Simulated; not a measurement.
Consider the ligand exchange at a B–N bond: `BN=C=O` + `BNC` → `BN(B)C` + `N=C=O`.

Isolated molecules relaxed with PBE0-D4/def2-TZVP; ΔE leaves out vibrations. CCSD(T)/CBS is the MP2 limit (def2-TZVPP, def2-QZVPP) plus CCSD(T) − MP2 in def2-TZVPP, frozen cores. This one scheme is used for every species. DFT in def2-TZVPP. HSE06 is defined as in plane-wave codes. Each species was taken in one conformer, which may not be the lowest.

| level | ΔE (kJ/mol) | difference from CCSD(T)/CBS |
| --- | --- | --- |
| LDA (SPW92) | 23.0 | 10.8 |
| revPBE-D4 | 19.8 | 7.6 |
| BLYP-D4 | 23.1 | 10.9 |
| r2SCANh-D4 | 20.0 | 7.8 |
| r2SCAN0-D4 | 19.3 | 7.1 |
| HSE06-D4 | 20.6 | 8.4 |
| BHLYP-D4 | 20.3 | 8.1 |
| CAM-B3LYP-D4 | 20.5 | 8.3 |
| HSE06 | 22.6 | 10.4 |
| BHLYP | 23.3 | 11.1 |
| LC-ωPBE | 19.4 | 7.2 |
| MP2/def2-SVP | 22.6 | 10.4 |
| SCS-MP2/def2-TZVPP | 13.4 | 1.2 |
| CCSD/def2-TZVPP | 13.8 | 1.6 |
| HF/def2-QZVPP | 21.8 | 9.6 |
| HF/CBS(def2) | 21.7 | 9.5 |
| CCSD(T)/CBS | 12.2 | 0 |

Largest T1 diagnostic among the species: 0.018.

In def2-TZVPP, CCSD(T) changes the Hartree–Fock value by −9.7 kJ/mol (the triples alone add −1.2 kJ/mol) and MP2 changes it by −9.9 kJ/mol. From BLYP to BHLYP (50 % exact exchange), in def2-TZVPP and without D4, ΔE moves by −5.3 kJ/mol.

CCSD(T)/CBS has its own doubt, a few kJ/mol and more with outer-core shells, so smaller differences from it don't rank the levels.

Wall times of runs on species here (4 to 11 atoms): CCSD(T)/def2-SVP single point (4 runs), 0.55 to 2.6 s each; BHLYP-D4/def2-TZVPP single point (4 runs), 0.85 to 2.1 s each; r2SCANh-D4/def2-TZVPP single point (4 runs), 1.5 to 3.6 s each; PBE0-D4/def2-TZVP vibrational analysis (4 runs), 16 s to 1.9 min each. They ran on 2 to 4 threads of AMD EPYC 7R13 or Arm Neoverse V2 (where recorded). Some hosts were shared with other jobs. The program was a development build.
